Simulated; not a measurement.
Stretching the N3–H4 bond in CdH3N (SMILES [NH2][CdH]) (multiplicity 1 held, fragments rigid). Energies count from the point at 1.013 Å.
Geometry at that point (charge 0, multiplicity 1):
```xyz
5

Cd    -0.19315    -0.04078    -0.22747
H     -1.20928    -0.23635    -1.52039
N      1.16168     0.26843     1.25041
H      1.49907    -0.57553     1.69862
H      0.84969     0.89031     1.98724
```

Restricted levels (R-, RO-) in cc, def2 and unpolarised 6-31G sets keep to the state of the molecule at rest. U- levels take the lowest unrestricted solution at each point, which mixes spins at long bonds. Active spaces are followed from a long bond inwards. Levels need not reach the same state.

Correlated levels freeze the cores.

Codes used: unnamed code (Gaussian basis) for Hartree–Fock, density functionals and correlated methods.  In def2 rows elements past Kr take small-core potentials, without spin–orbit coupling.

| level | energy at R = 3.243 Å (eV) |
|---|---|
| U-HF/def2-SVP | 3.612 |
| R-MP2/def2-SVP | (withheld) |
| U-SCS-MP2/def2-SVP | 4.839 |
| R-CCSD/def2-SVP | 5.381 |
| R-CCSD(T)/def2-SVP | 3.879 |
| U-CCSD(T)/def2-SVP | 4.761 |
| CASSCF(2,2)/def2-SVP | (withheld) |
| SC-NEVPT2 on CASSCF(2,2)/def2-SVP | 4.814 |
| FIC-MRCISD+Q on CASSCF(2,2)/def2-SVP | 4.726 |

At this long bond restricted coupled cluster fails: R-CCSD ends too high and R-CCSD(T) falls too low beside the NEVPT2 and MRCISD+Q values, so neither gives the true energy of stretching the bond.

Task: Some entries are withheld; supply them.

Result: 
- R-MP2/def2-SVP, energy at R = 3.243 Å (eV): 6.672
- CASSCF(2,2)/def2-SVP, energy at R = 3.243 Å (eV): 4.192

Doubts at one or more of the structures used: a spin-contaminated determinant (U-HF/def2-SVP, U-SCS-MP2/def2-SVP, U-CCSD(T)/def2-SVP); a restricted determinant that unrestricted orbitals would lower (R-MP2/def2-SVP, R-CCSD/def2-SVP, R-CCSD(T)/def2-SVP); other coupled-cluster roots lie near (R-CCSD/def2-SVP, R-CCSD(T)/def2-SVP); T1 above 0.05 (R-CCSD/def2-SVP, R-CCSD(T)/def2-SVP).

The program is a first-principles code.
